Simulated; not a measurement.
`N=C(F)[SiH2][GeH3]` → `N=C(F)[SiH3]` + `[GeH2]` at 400 K and 1 bar (germylene loss).

Gas-phase electronic energies from the program, PBE0-D4/def2-TZVP geometries. CBS: MP2 limit from def2 TZ/QZ plus the TZ coupled-cluster correction, frozen cores. For Ge outer-core shells are correlated without core-valence functions, which leaves a few kJ/mol of doubt a bond. Scalar relativity is left out up to krypton. Each species was taken in one conformer, which may not be the lowest.

| species | CCSD(T)/CBS energy (Eh) | H − E (kJ/mol) | S (J/(mol·K)) |
| --- | --- | --- | --- |
| `N=C(F)[SiH2][GeH3]` | -2561.31805 | 206.0 | 421.8 |
| `N=C(F)[SiH3]` | -483.99849 | 152.6 | 332.0 |
| `[GeH2]` | -2077.24753 | 42.4 | 231.0 |

H − E and S are ideal-gas, rigid-rotor, harmonic terms from PBE0-D4/def2-TZVP, for one conformer and one mirror image of each species. 1 Eh = 2625.50 kJ/mol, R = 8.31446 J/(mol·K).

**Question.** By hand: ΔE, ΔH, ΔS and ΔG.

**Answer.** ΔE = (-483.99849) + (-2077.24753) − (-2561.31805) = 0.07203 Eh = 189.1 kJ/mol. Δ(H − E) = 152.6 + 42.4 − 206.0 = -11.0, so ΔH = 178.1 kJ/mol. ΔS = 332.0 + 231.0 − 421.8 = 141.2 J/(mol·K). ΔG = 178.1 − 400 × (141.2)/1000 = 121.6 kJ/mol.

**Question.** By hand: the equilibrium constant, and the temperature at which ΔG would vanish if ΔH and ΔS stayed fixed.

**Answer.** log₁₀ K = −ΔG/(RT ln 10) = -15.9. ΔG = 0 at ΔH/ΔS = 1261 K.

The number of gas molecules changes by +1, which sets the sign of ΔS. A doubt of 5 kJ/mol in ΔE shifts log₁₀ K by 0.7 here. Other conformers and mirror images would add mixing entropy, several J/(mol·K) or more a flexible species. Modes under 60 cm⁻¹, often nearly free rotors, make the harmonic entropy too high. These are equilibria of isolated gas molecules and say nothing of rates. Largest T1 diagnostic: 0.014 (customary marks: 0.02 for closed shells, 0.045 for open ones).

Wall times of runs on species here (3 to 11 atoms): PBE0-D4/def2-TZVP relaxation (3 runs), 2.7 to 79 s each; PBE0-D4/def2-TZVP vibrational analysis (3 runs), 3 s to 2.4 min each. They ran on 2 to 4 threads of Arm Neoverse V2 or Intel Xeon Platinum 8488C (where recorded). Some hosts were shared, so the times are rough. The program was a development build.
